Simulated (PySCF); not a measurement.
Two-component Hartree-Fock for Rn⁵⁹⁺ (radon, charge +59)

Start: [Ar] 3d9; 3d3/2 filled at m_j = -1/2, +1/2, +3/2; 3d5/2 filled at m_j = -5/2, -3/2, -1/2, +1/2, +3/2, +5/2. Calculated with PySCF 2.14 in an even-tempered Gaussian basis (15 s from 18 bohr⁻², ratio 2.8; 13 p from 24 bohr⁻², ratio 2.8; 8 d from 24 bohr⁻², ratio 2.8; 3 f from 85 bohr⁻², ratio 3): generalised Hartree-Fock with the X2C-1e Hamiltonian and a Gaussian nucleus; one run each with spin-orbit coupling (SO) screened by Boettger's factors, then bare. This is a chosen level, not necessarily the ground level.

```csv
spinor shell,electrons,"ε, screened SO (eV)","ε, bare SO (eV)",weight of nominal j (bare SO),"rms radius, bare SO (bohr)"
1s1/2,2,-102650.3,-102648.0,1.000,0.0169
2s1/2,2,-21794.7,-21794.2,1.000,0.0681
2p1/2,2,-21099.8,-21161.7,1.000,0.0571
2p3/2,4,-18332.9,-18316.3,1.000,0.0661
3s1/2,2,-7901.9,-7901.8,1.000,0.170
3p1/2,2,-7593.7,-7608.4,1.000,0.162
3p3/2,4,-6927.2,-6923.2,1.000,0.179
3d3/2,3,-6475.4,-6487.3,1.000,0.153
3d5/2,6,-6334.3,-6327.2,1.000,0.158
```

| quantity | screened SO | bare SO |
| --- | --- | --- |
| E (hartree) | -20563.16965 | -20565.61975 |
| M_J | 3/2 | 3/2 |
| ⟨J²⟩ | 3.750 | 3.750 |
| ⟨L²⟩ | 6.121 | 6.128 |
| ⟨S²⟩ | 0.871 | 0.878 |

Each row is a mean over spinors that exchange with the open shell spreads, by up to 30.581 eV (3p1/2).

Breit and QED terms are absent; they matter most for the inner s and p1/2 levels.

Densities and radii are taken from the X2C orbitals without a picture-change correction, which distorts them close to the nucleus.
